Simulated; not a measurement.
Values are calculated unless marked as measured or tabulated.
All-electron atom: the dysprosium ion Dy3+ in [Xe] 4f9.

Code: a radial shooting solver on a logarithmic mesh with Libxc functionals. Model: scalar-relativistic Kohn-Sham, exchange-only LDA, spin-polarised, spherical densities, point nucleus; open shells are filled with parallel spins first (spin-orbit coupling, left out, can overturn this in heavy ions).

Energy parts (hartree):
part                   energy
total             -12141.4228
kinetic            13102.5268
electron-nucleus  -29659.4617
Hartree             4663.2088
exchange            -247.6966

Orbitals (lengths in bohr, moments of r in powers of bohr; <r^-3> diverges for s and p1/2; r(90%) holds 90 % of the orbital's charge):
orbital  occ.  eigenvalue (hartree)      <r^2>  <r^-3>  r(90%)
1s down     1             -1971.313  0.0006101       -  0.0383
1s up       1             -1971.313  0.0006101       -  0.0383
2s up       1             -329.2322   0.009532       -   0.139
2s down     1             -329.2289   0.009531       -   0.139
2p up       3             -292.3595   0.007713   12800   0.129
2p down     3             -292.3572   0.007712   12800   0.129
3s up       1             -74.19174    0.06303       -   0.344
3s down     1             -74.10916    0.06295       -   0.344
3p up       3             -62.87388    0.06329    2718   0.350
3p down     3             -62.79183    0.06319    2723   0.349
3d up       5             -48.28174    0.05295   364.0   0.331
3d down     5             -48.21784    0.05284   364.7   0.330
4s up       1             -15.63787     0.3169       -   0.761
4s down     1             -15.45979     0.3170       -   0.761
4p up       3             -11.90545     0.3583   614.4   0.817
4p down     3             -11.72944     0.3587   613.5   0.817
4d up       5              -6.82149     0.4289   69.03   0.914
4d down     5              -6.64899     0.4305   68.80   0.916
5s up       1              -2.86437      1.809       -    1.83
5s down     1              -2.77535      1.852       -    1.85
5p up       3              -1.94982      2.454   86.82    2.15
5p down     3              -1.88311      2.536   82.60    2.19
4f up       7              -1.28443     0.8225   9.752    1.36
4f down     2              -1.13058     0.8963   9.437    1.43
5d up       0              -0.88544      5.137   5.106    3.19
5d down     0              -0.85626      5.418   4.669    3.27
6s up       0              -0.82110      10.23       -    4.30
6s down     0              -0.80883      10.48       -    4.36
6p up       0              -0.61427      14.74   14.80    5.18
6p down     0              -0.60551      15.13   14.45    5.25
5f up       0              -0.31499      28.04  0.1803    7.41
5f down     0              -0.31254      28.84  0.2003    7.50

The highest occupied level is 4f down at -30.765 eV. For comparison, the ionisation energy in NIST's Atomic Spectra Database is 41.2 eV (semi-empirical). In exact Kohn-Sham theory the highest level is minus the ionisation energy, but local and semilocal functionals leave it too shallow, through self-interaction and a potential that decays too fast; potentials with the right tail come closer. The density falls to 0.001 e/bohr^3 at r = 3.20 bohr.

The run behind this took 0.32 s of wall time on one thread (processor not recorded).
